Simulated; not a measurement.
PBE against FCI for H2Li2, multiplicity 1. Each level is taken at its own relaxed geometries (where no basis is named, 6-31G; no orbitals frozen; DFT functionals carry a dispersion term only where D3 is named).

The structure compared is the lowest at FCI among those that both levels reach and that pass the checks made (modes over 15 cm⁻¹, clear bonding, no singlet with degenerate open orbitals and, where defined, T1 under 0.022 for singlets or 0.03 for open shells and <S²> within 0.1 of the pure value). Its geometry at FCI:

```xyz
4

Li     0.0000     1.2089     0.0000
H      1.3895     0.0000     0.0000
Li     0.0000    -1.2089     0.0000
H     -1.3895     0.0000     0.0000
```
Charge 0, spin multiplicity 1.

```tsv
quantity	HF	PBE	r2SCAN	MP2	CCSD(T)	FCI
mean Li–H bond (Å)	1.822	…	1.813	1.830	1.842	1.842
highest mode (cm⁻¹)	1139	…	1104	1112	1076	1075
harmonic zero-point energy (kcal/mol)	7.27	…	7.11	7.11	6.91	6.90
```

Question: Estimate the withheld PBE values from the levels shown.

Answer: 
- mean Li–H bond (Å), PBE: 1.812
- highest mode (cm⁻¹), PBE: 1096
- harmonic zero-point energy (kcal/mol), PBE: 7.04

PBE − FCI: mean Li–H bond (Å) -0.030; highest mode (cm⁻¹) +20; harmonic zero-point energy (kcal/mol) +0.14.

The ab initio and DFT runs are restricted. FCI started from a stationary point reached with CCSD(T)/6-31G. Only some starts were tried; other isomers or loose complexes may lie lower. Modes are matched by rank, not by symmetry. 

Full CI is exact within this basis, and small bases are far from the limit. Differences are taken before rounding.
FCI: Full CI is exact only within this basis, and gives the lowest state of the symmetry of its starting determinant.
Bonds are judged by distance (1.2 times the sum of covalent radii, 1.32 for bridging hydrogen, 1.5 where pieces are held stiffly; atoms across a flat four-ring of two O, N, S or halogen bridges, and doubly bridged s-block atoms, are not joined).
